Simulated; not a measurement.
`O=C=NB(Cl)Cl` + H₂ → `O=C=NBCl` + HCl at 298.15 K and 1 bar (hydrogenolysis of a B–Cl bond).

Computed with an electronic-structure code on PBE0-D4/def2-TZVP structures; ΔE is electronic, products minus reactants. CCSD(T)/CBS adds triple-zeta CCSD(T) − MP2 to the extrapolated MP2 energy (def2 sets, frozen cores). This one scheme is used for every species. Each species was taken in one conformer, which may not be the lowest.

| species | CCSD(T)/CBS energy (Eh) | H − E (kJ/mol) | S (J/(mol·K)) |
| --- | --- | --- | --- |
| `O=C=NB(Cl)Cl` | -1112.39409 | 72.7 | 345.7 |
| H₂ | -1.17544 | 35.1 | 130.4 |
| `O=C=NBCl` | -653.16741 | 89.4 | 315.3 |
| HCl | -460.38127 | 26.6 | 186.8 |

H − E and S are ideal-gas, rigid-rotor, harmonic terms from PBE0-D4/def2-TZVP, for one conformer and one mirror image of each species. For small species the MP2-based limit differs from directly extrapolated CCSD(T) by up to some mEh (0.8 for H₂); such offsets cancel only in part. 1 Eh = 2625.50 kJ/mol, R = 8.31446 J/(mol·K).

Task: By hand: ΔE, ΔH, ΔS and ΔG.

Result: ΔE = (-653.16741) + (-460.38127) − (-1112.39409) − (-1.17544) = 0.02085 Eh = 54.7 kJ/mol. Δ(H − E) = 89.4 + 26.6 − 72.7 − 35.1 = 8.2, so ΔH = 62.9 kJ/mol. ΔS = 315.3 + 186.8 − 345.7 − 130.4 = 26.0 J/(mol·K). ΔG = 62.9 − 298.15 × (26.0)/1000 = 55.1 kJ/mol.

Task: By hand: the equilibrium constant, and the temperature at which ΔG would vanish if ΔH and ΔS stayed fixed.

Result: log₁₀ K = −ΔG/(RT ln 10) = -9.7. ΔG = 0 at ΔH/ΔS = 2419 K.

ΔH outweighs TΔS. A doubt of 5 kJ/mol in ΔE shifts log₁₀ K by 0.9 here. Other conformers and mirror images would add mixing entropy, several J/(mol·K) or more a flexible species. Modes under 60 cm⁻¹, often nearly free rotors, make the harmonic entropy too high. These are equilibria of isolated gas molecules and say nothing of rates. Largest T1 diagnostic: 0.016 (customary marks: 0.02 for closed shells, 0.045 for open ones).

Wall times of runs on species here (2 to 6 atoms): PBE0-D4/def2-TZVP relaxation (4 runs), 0.15 to 45 s each; PBE0-D4/def2-TZVP vibrational analysis (4 runs), 0.15 to 69 s each. They ran on 2 to 4 threads of Arm Neoverse V2 (where recorded). Some hosts were shared with other jobs. The program was a development build.
